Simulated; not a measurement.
Values are calculated unless marked as measured or tabulated.
Ru3+, configuration [Ar] 3d10 4s2 4p5.75 4d5 4f0.25 (fractional occupations, a model configuration).

Level of theory: scalar-relativistic Kohn-Sham, r2SCAN, spin-polarised, spherical densities, finite nucleus; open shells are filled with parallel spins first (spin-orbit coupling, left out, can overturn this in heavy ions); meta-GGA in the generalised Kohn-Sham scheme; Fermi nuclear charge, rms radius 4.4809 fm (a radial shooting solver on a logarithmic mesh with Libxc functionals).

Energy parts (eV):
| part | energy |
|---|---|
| total | -123236.679 |
| kinetic | 127445.047 |
| electron-nucleus | -295754.393 |
| Hartree | 48690.219 |
| exchange-correlation | -3617.552 |

Orbitals (lengths in bohr, moments of r in powers of bohr; <r^-3> diverges for s and p1/2; r(max) is where P^2 peaks; r(90%) holds 90 % of the orbital's charge):
| orbital | occ. | eigenvalue (eV) | r(max) | <r^-3> | <1/r> | r(90%) |
|---|---|---|---|---|---|---|
| 1s up | 1 | -22021.49 | 0.02172 | - | 45.87 | 0.0599 |
| 1s down | 1 | -22021.44 | 0.02172 | - | 45.87 | 0.0599 |
| 2s up | 1 | -3212.532 | 0.1228 | - | 10.38 | 0.225 |
| 2s down | 1 | -3211.290 | 0.1228 | - | 10.38 | 0.225 |
| 2p up | 3 | -2878.422 | 0.09827 | 3000 | 10.05 | 0.207 |
| 2p down | 3 | -2877.476 | 0.09826 | 3001 | 10.06 | 0.207 |
| 3s up | 1 | -602.6466 | 0.3609 | - | 3.608 | 0.592 |
| 3s down | 1 | -602.2520 | 0.3611 | - | 3.605 | 0.592 |
| 3p up | 3 | -491.9583 | 0.3544 | 517.3 | 3.430 | 0.606 |
| 3p down | 3 | -491.4159 | 0.3546 | 516.1 | 3.427 | 0.606 |
| 3d up | 5 | -314.5122 | 0.3016 | 69.36 | 3.195 | 0.610 |
| 3d down | 5 | -313.4712 | 0.3020 | 69.25 | 3.194 | 0.610 |
| 4s up | 1 | -117.7252 | 0.9163 | - | 1.343 | 1.47 |
| 4s down | 1 | -112.2658 | 0.9086 | - | 1.358 | 1.46 |
| 4p up | 3 | -86.6051 | 0.9808 | 79.52 | 1.210 | 1.63 |
| 4p down | 2.75 | -80.7601 | 0.9726 | 81.99 | 1.224 | 1.62 |
| 4d up | 5 | -41.4603 | 1.159 | 7.031 | 0.9364 | 2.15 |
| 4d down | 0 | -35.0553 | 1.149 | 7.235 | 0.9423 | 2.18 |
| 4f up | 0.25 | -10.7290 | 3.567 | 0.07445 | 0.3034 | 6.23 |

The highest occupied level is 4f up at -10.729 eV. The configuration is held as typed, so some empty levels lie below it. The spin density at the nucleus is -5.335 e/bohr^3 (1s -0.193, 2s -2.355, 3s 2.205, 4s -4.993).

Cost: the calculation behind this took 0.13 s (wall time) on one thread (processor not recorded).
